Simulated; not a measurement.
Worked example: the barrier

An elementary step of CH₁₆O₂Si₅, singlet (Si₄H₁₀O ([OH][Si]([SiH3])([SiH3])[SiH3]) + CH₆OSi ([CH3][O][SiH3]) → Si₅H₁₂O ([SiH3][O][Si]([SiH3])([SiH3])[SiH3]) + CH₄O ([CH3][OH]); bonds formed: Si1–O5, O2–H4; bonds broken: Si1–O2, H4–O5). “Start” is the structure reached by relaxing down from the saddle towards the reactants; PBE0-D4/def2-TZVP structures. The saddle:

Si1  (-1.034, -0.061, -2.015)
O2  (-2.317, 0.714, -0.998)
C3  (-2.972, 1.926, -1.332)
H4  (-1.599, 0.578, -0.151)
O5  (-0.490, -0.071, -0.115)
Si6  (0.836, -0.479, 0.769)
Si7  (2.389, -1.688, -0.511)
Si8  (1.921, 1.435, 1.586)
Si9  (0.233, -1.810, 2.604)
H10  (-0.930, -1.540, -2.037)
H11  (-1.858, 0.200, -3.256)
H12  (0.193, 0.714, -2.337)
H13  (-2.318, 2.783, -1.152)
H14  (-3.875, 2.012, -0.728)
H15  (-3.238, 1.888, -2.389)
H16  (1.820, -2.971, -1.008)
H17  (3.551, -1.997, 0.370)
H18  (2.879, -0.903, -1.677)
H19  (3.061, 1.038, 2.457)
H20  (0.983, 2.267, 2.393)
H21  (2.444, 2.281, 0.477)
H22  (-0.403, -3.082, 2.162)
H23  (-0.726, -1.094, 3.491)
H24  (1.450, -2.138, 3.398)
(Å)

Program: an electronic-structure code. Basis: def2-TZVPP and def2-QZVPP. Cores are frozen in the correlated methods.

Energies in eV:

| quantity | saddle | start |
| --- | --- | --- |
| Hartree–Fock, triple zeta (X = 3) | -44673.12944 | -44674.84340 |
| Hartree–Fock, quadruple zeta (X = 4) | -44674.60529 | -44676.32143 |
| MP2 correlation, X = 3 | -36.02098 | -35.44424 |
| MP2 correlation, X = 4 | -38.67741 | -38.09592 |
| CCSD(T) correlation, X = 3 | -40.57008 | -40.06419 |

Task: Work out the barrier at the basis limit: extrapolate Hartree–Fock as E(X) = E∞ + A exp(−7.88 √X) and the MP2 correlation as E(X) = E∞ + B X^−2.97 (the exponents that Neese and Valeev fitted for def2-TZVPP and QZVPP), then add CCSD(T) − MP2 in triple zeta.

Result: Each step is linear, so take the differences first (saddle − start): Hartree–Fock 1.71396 (X = 3) and 1.71614 (X = 4); MP2 correlation -0.57674 and -0.58149; CCSD(T) correlation -0.50589.
Two points give E∞ = E(4) + w [E(4) − E(3)], with w = 1/(exp(7.88 (2 − √3)) − 1) = 0.1377 for Hartree–Fock and w = 1/((4/3)^2.97 − 1) = 0.7407 for the correlation.
Hartree–Fock: 1.71614 + 0.1377 × 0.00218 = 1.7164 eV.
MP2 correlation: -0.58149 + 0.7407 × (-0.00475) = -0.5850 eV.
CCSD(T) − MP2: -0.50589 − (-0.57674) = 0.0709 eV.
Sum: 1.7164 + (-0.5850) + 0.0709 = 1.2023 eV, or 27.73 kcal/mol. Plain CCSD(T) in triple zeta gives 1.2081 eV, so the larger basis shifts the result by -0.0058 eV.

No T1 diagnostic of these runs exceeds 0.014.

Labels in which every atom is bracketed show which atoms are joined, not bond orders.

For scale, one of the runs: CCSD(T)/def2-TZVPP, 527 basis functions, launched by `dft run in.yaml --threads 4 --pin off --events-out ev --progress --plain --max-ram 41984MiB --backend cuda --devices 0, --max-vram 37GiB`. Time: 45 s of wall clock on 4 CPU threads of an AMD EPYC 7R13 and a share of one NVIDIA H100; the host was shared. Peak host memory: 2.5 GiB.
